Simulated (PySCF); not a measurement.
A survey of ¹⁵N NMR shifts

[PySCF 2.14: NMR shieldings at PBE0/pcSseg-1/GIAO; GFN2-xTB geometry; equivalent nuclei averaged; in vacuum; a single conformation; relativity neglected]

Shieldings were converted by a linear fit to measured shifts: ¹⁵N (scatter 6.3 ppm rms vs CH3NO2, solution or neat liquid). A few per cent of atoms miss by over 2 rms, more outside the fitted compound classes.

Problem. Give the ¹⁵N shifts of `C=Cn1cc(C)nn1`, `C=CN([SiH2]C)C(C)C`, `CN[Si@@H](C[SiH3])[SiH2]N`, `CCc1ccnnn1`, `C=CCn1ccnn1`, `Cc1ncnnc1C`.

Solution. 
```csv
compound,environment,δ (ppm)
[CH2:1]=[CH:2][n:3]1[cH:4][c:5]([CH3:6])[n:7][n:8]1,N7: pyridine-type nitrogen of an azole,-30.3
[CH2:1]=[CH:2][n:3]1[cH:4][c:5]([CH3:6])[n:7][n:8]1,N8: pyridine-type nitrogen of an azole,-31.6
[CH2:1]=[CH:2][n:3]1[cH:4][c:5]([CH3:6])[n:7][n:8]1,N3: pyrrole-type ring nitrogen,-138.1
C=CN([SiH2]C)C(C)C,enamine nitrogen,-312.0
[CH3:1][NH:2][Si@@H:3]([CH2:4][SiH3:5])[SiH2:6][NH2:7],"N2: nitrogen bonded to C, Si, H",-370.7
[CH3:1][NH:2][Si@@H:3]([CH2:4][SiH3:5])[SiH2:6][NH2:7],"N7: nitrogen bonded to Si, 2 H",-394.9
[CH3:1][CH2:2][c:3]1[cH:4][cH:5][n:6][n:7][n:8]1,N7: pyridine-type ring nitrogen,103.4
[CH3:1][CH2:2][c:3]1[cH:4][cH:5][n:6][n:7][n:8]1,N8: pyridine-type ring nitrogen,6.3
[CH3:1][CH2:2][c:3]1[cH:4][cH:5][n:6][n:7][n:8]1,N6: pyridine-type ring nitrogen,3.7
[CH2:1]=[CH:2][CH2:3][n:4]1[cH:5][cH:6][n:7][n:8]1,N8: pyridine-type nitrogen of an azole,-23.4
[CH2:1]=[CH:2][CH2:3][n:4]1[cH:5][cH:6][n:7][n:8]1,N7: pyridine-type nitrogen of an azole,-39.1
[CH2:1]=[CH:2][CH2:3][n:4]1[cH:5][cH:6][n:7][n:8]1,N4: pyrrole-type ring nitrogen,-146.3
[CH3:1][c:2]1[n:3][cH:4][n:5][n:6][c:7]1[CH3:8],N6: pyridine-type ring nitrogen,43.1
[CH3:1][c:2]1[n:3][cH:4][n:5][n:6][c:7]1[CH3:8],N5: pyridine-type ring nitrogen,-2.1
[CH3:1][c:2]1[n:3][cH:4][n:5][n:6][c:7]1[CH3:8],N3: pyridine-type ring nitrogen,-90.1
```

Time and hardware: 6 timed runs behind this (PBE0/pcSseg-1 NMR shielding; inputs of 15 to 23 atoms) needed 19 to 71 s of wall time each (median 30 s), on one thread of various AMD EPYC and Arm Neoverse processors. The hosts were shared, so the times are rough.
